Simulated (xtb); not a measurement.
Someone meant to run xtb with GFN2-xTB with ALPB(water) on C2H2N (SMILES [CH2]C#N), doublet, at a GFN2-xTB geometry.

The xtb input:
```
$ xtb mol.xyz --gfn 2 --chrg 0 --uhf 1 --alpb c2s --json

# file mol.xyz
5

C      0.00333613    -0.16861170    -1.16204150
C     -0.00051194     0.02587429     0.17832093
N     -0.00381510     0.19281948     1.32887713
H      0.93232340    -0.24906440    -1.69689616
H     -0.92256280    -0.24424744    -1.70292033
```

It wrote (shortened):

```
   ID    Z sym.   atoms
    1    6 C      1, 2
    2    7 N      3
    3    1 H      4, 5

           -------------------------------------------------
          |                Calculation Setup                |
           -------------------------------------------------

########################################################################
[ERROR] Program stopped due to fatal error
-2- Could not setup defaults
-1- solv_model_loadInternalParam: solvent: 'c2s' is not parametrized
########################################################################
```

Task: Why isn't this the intended calculation, and what should change?

Result: The solvent name is misspelt. The program stops before any SCF cycle: `-1- solv_model_loadInternalParam: solvent: 'c2s' is not parametrized`. Mend: a solvent from the ALPB list, here water, as intended.
```diff
-$ xtb mol.xyz --gfn 2 --chrg 0 --uhf 1 --alpb c2s --json
+$ xtb mol.xyz --gfn 2 --chrg 0 --uhf 1 --alpb water --json
```
The mended run converges to -8.11224 Eh.
